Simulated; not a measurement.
trans-Cr(H2O)2(hfac)2 (C10H6CrF12O6). The state is a quintet with charge 0. Geometry PBE-D4/def2-SVP; atoms count from 1.

Cartesian coordinates in Å:
```
Cr 0.1317 -0.0190 0.0827
O 0.3037 1.8119 -1.5147
H 0.6680 2.6202 -1.1055
H -0.6630 1.9694 -1.5204
O -1.0331 -1.9022 1.0767
H -0.4346 -2.6620 1.2129
H -1.5132 -2.1296 0.2538
O -1.6628 0.8478 0.2671
C -2.1134 1.4038 1.3257
C -3.5623 1.8977 1.1803
F -4.3821 0.8704 0.8857
F -3.6363 2.7934 0.1685
F -4.0227 2.4959 2.2990
C -1.4286 1.6193 2.5306
C -0.0806 1.2357 2.7041
C 0.5722 1.5777 4.0602
F 1.8591 1.2178 4.0949
F -0.0795 0.9437 5.0632
F 0.4916 2.9085 4.3007
O 0.6655 0.6385 1.8663
H -1.9483 2.1249 3.3530
O 1.9821 -0.5708 -0.2994
C 2.3962 -1.1526 -1.3549
C 3.9187 -1.3816 -1.3713
F 4.2760 -2.1833 -0.3464
F 4.5683 -0.2095 -1.2328
F 4.3387 -1.9592 -2.5185
C 1.6237 -1.5952 -2.4475
C 0.2232 -1.4810 -2.4594
C -0.5698 -2.0386 -3.6538
F -1.3292 -1.0723 -4.2056
F -1.3943 -3.0254 -3.2308
F 0.2284 -2.5481 -4.6154
O -0.5206 -0.9810 -1.5505
H 2.1272 -2.0655 -3.2986
```

Single mean-field runs in def2-TZVP are fitted with def2-universal-jkfit.

Problem. Estimate the Mulliken populations of the heavy atoms from the PBE0/def2-TZVP orbitals of the program.

Solution. 
| atom | charge (e) | spin (α − β) | d electrons |
| --- | --- | --- | --- |
| Cr1 | 0.67 | 4.02 | 4.59 |
| O2 | -0.60 | 0.00 | – |
| O5 | -0.59 | 0.00 | – |
| O8 | -0.45 | -0.04 | – |
| C9 | 0.34 | 0.04 | – |
| C10 | 0.45 | 0.00 | – |
| F11 | -0.14 | 0.00 | – |
| F12 | -0.16 | 0.00 | – |
| F13 | -0.16 | 0.00 | – |
| C14 | -0.47 | 0.00 | – |
| C15 | 0.40 | 0.04 | – |
| C16 | 0.44 | 0.00 | – |
| F17 | -0.13 | 0.00 | – |
| F18 | -0.15 | 0.00 | – |
| F19 | -0.16 | 0.00 | – |
| O20 | -0.42 | -0.05 | – |
| O22 | -0.43 | -0.05 | – |
| C23 | 0.36 | 0.04 | – |
| C24 | 0.45 | 0.00 | – |
| F25 | -0.15 | 0.00 | – |
| F26 | -0.14 | 0.00 | – |
| F27 | -0.16 | 0.00 | – |
| C28 | -0.46 | 0.00 | – |
| C29 | 0.35 | 0.04 | – |
| C30 | 0.45 | 0.00 | – |
| F31 | -0.14 | 0.00 | – |
| F32 | -0.16 | 0.00 | – |
| F33 | -0.15 | 0.00 | – |
| O34 | -0.45 | -0.04 | – |
Mulliken values depend strongly on the basis.

Problem. Where does the spin sit?

Solution. Summed by element: Cr 4.02, O -0.19, H 0.02, C 0.15, F 0.01, of 4 unpaired in all. Largest on single atoms: Cr1 4.02, O22 -0.05, O20 -0.05.

Problem. And the Mayer bond orders between heavy atoms (over 0.3)?

Solution. Cr1–O8 0.47 (2.00 Å); Cr1–O20 0.50 (1.97 Å); Cr1–O22 0.50 (1.97 Å); Cr1–O34 0.46 (2.00 Å); O8–C9 1.37 (1.28 Å); C9–C10 1.01 (1.54 Å); C9–C14 1.37 (1.40 Å); C10–F11 1.16 (1.35 Å); C10–F12 1.14 (1.35 Å); C10–F13 1.14 (1.35 Å); C14–C15 1.31 (1.41 Å); C15–C16 0.99 (1.54 Å); C15–O20 1.41 (1.27 Å); C16–F17 1.19 (1.34 Å); C16–F18 1.15 (1.35 Å); C16–F19 1.14 (1.35 Å); O22–C23 1.39 (1.27 Å); C23–C24 1.01 (1.54 Å); C23–C28 1.32 (1.41 Å); C24–F25 1.15 (1.35 Å); C24–F26 1.16 (1.35 Å); C24–F27 1.14 (1.35 Å); C28–C29 1.34 (1.41 Å); C29–C30 1.01 (1.54 Å); C29–O34 1.38 (1.28 Å); C30–F31 1.16 (1.35 Å); C30–F32 1.14 (1.35 Å); C30–F33 1.14 (1.35 Å).
